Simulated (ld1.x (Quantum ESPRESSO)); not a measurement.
## Building the PAW potential for lanthanum (La) (PBE, fully relativistic).

lanthanum, PAW, made with ld1.x (Quantum ESPRESSO) 7.5 (PBE, fully relativistic). Core [Kr] 4d10, reference 4f0 5s2 5p6 5d1.5 6s1.5 6p0. Waves: 5s (bound): rcut 2.00, rcutus 2.40 bohr; 6s (bound): rcut 2.00, rcutus 2.40 bohr; 5p (bound): rcut 2.55, rcutus 2.80 bohr; 6p (bound, empty): rcut 2.55, rcutus 2.80 bohr; 5d (bound): rcut 2.55, rcutus 3.25 bohr; 5d channel at 1.7 Ry: rcut 2.55, rcutus 3.25 bohr; 4f (bound, empty): rcut 1.25, rcutus 1.60 bohr; 4f channel at 3.65 Ry: rcut 1.25, rcutus 1.60 bohr. Local part: all-electron potential smoothed inside 1.35 bohr (lloc = -1). Core correction: a·sin(br)/r model core inside 1.25 bohr. Augmentation charge: BESSEL, radius 1.40 bohr.

Open shells are filled in proportion to 2j + 1 (rel_dist='average').

All-electron outer shells of the reference configuration (PBE, scalar-relativistic, ld1.x):

| shell | level (eV) | outermost node (bohr) | outermost maximum (bohr) |
| --- | --- | --- | --- |
| 4p | -199.12 | 0.34 | 0.63 |
| 4d | -102.97 | 0.32 | 0.68 |
| 5s | -38.09 | 0.77 | 1.41 |
| 5p | -21.63 | 0.83 | 1.58 |
| 4f | -3.50 | – | 0.75 |
| 6s | -3.39 | 1.87 | 3.88 |
| 5d | -2.59 | 0.95 | 2.24 |
| 6p | -1.19 | 2.22 | 5.11 |

**Question.** Does this generation succeed?

**Answer.** No. ld1.x (Quantum ESPRESSO) 7.5 stopped with "new_paw_hamiltonian: negative rho": the spherical valence density built from the smooth waves and the augmentation charge turned negative at some radius.

The run behind this lasted 0.73 s of wall time on one thread (processor not recorded).
